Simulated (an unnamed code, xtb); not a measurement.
**Isomers of CH4F2NSi in order of energy**

8 gas-phase structures of CH4F2NSi, found in a search over its isomers (lower ones may exist). Each was relaxed with GFN2-xTB; where two conformers were screened, the lower at r2SCAN-D4/def2-SVP is listed:

A. `C[N][SiH](F)F`, a doublet
B. `C[Si]([NH])(F)F`, a doublet
C. `[NH]C[SiH](F)F`, a doublet
D. `N[CH][SiH](F)F`, a doublet
E. `NC[Si](F)F`, a doublet
F. `[CH2][Si](N)(F)F`, a doublet
G. `CN[Si](F)F`, a doublet
H. `[CH2]N[SiH](F)F`, a doublet

Task: Which do you expect lowest at r2SCAN-D4/def2-SVP, and how would the others follow?

Result: Calculated order at r2SCAN-D4/def2-SVP: F (0.0), H (50.3), G (53.4), B (65.2), D (80.5), A (112.5), E (114.5), C (144.5) kJ/mol. Less than 1 kcal/mol parts H and G; A and E, so the order within those pairs means little.

Energies above the lowest of each column, in kJ/mol; the last columns are at B3LYP/6-31G* geometries and were run for some of them only (a dash: not run or not comparable):

```csv
structure,GFN2-xTB,HF/STO-3G,r2SCAN-D4/def2-SVP,B3LYP/6-31G*,CCSD(T)/def2-SVP + ΔMP2/def2-TZVPP
F,80.5,0.5,0.0,0.0,0.0
H,0.0,43.0,50.3,46.3,61.0
G,24.9,25.9,53.4,47.0,–
B,95.4,0.0,65.2,32.3,50.7
D,55.1,101.9,80.5,79.3,–
A,17.5,48.3,112.5,–,–
E,110.0,108.9,114.5,–,–
C,119.9,59.8,144.5,–,–
```

CCSD(T)/def2-SVP + ΔMP2/def2-TZVPP puts F lowest of those it was run on; GFN2-xTB picks H. CCSD(T)/def2-SVP + ΔMP2/def2-TZVPP orders those it was run on as F (0.0), B (50.7), H (61.0) kJ/mol. Flexible structures stand in one conformer each, not always the lowest. Frequencies (B3LYP/6-31G*) were run for B, F, H alone. The ΔMP2 step shifts differences by up to 14.3 kJ/mol, which makes them less sure. Open shells are spin-unrestricted. ΔMP2 is the change of the MP2 energy from the smaller to the larger basis.

Over these structures GFN2-xTB departs from r2SCAN-D4/def2-SVP by 37.6 kJ/mol on average once a common shift is removed. The r2SCAN-D4/def2-SVP energy: about 1.5 s on a shared host (unnamed code, xtb 6.7.1 (Pople sets with spherical d functions)).

Hardware for the timed runs behind this: 2 threads of Intel Xeon 6975P-C (Granite Rapids). The machines were shared, and the unnamed code was a development build.
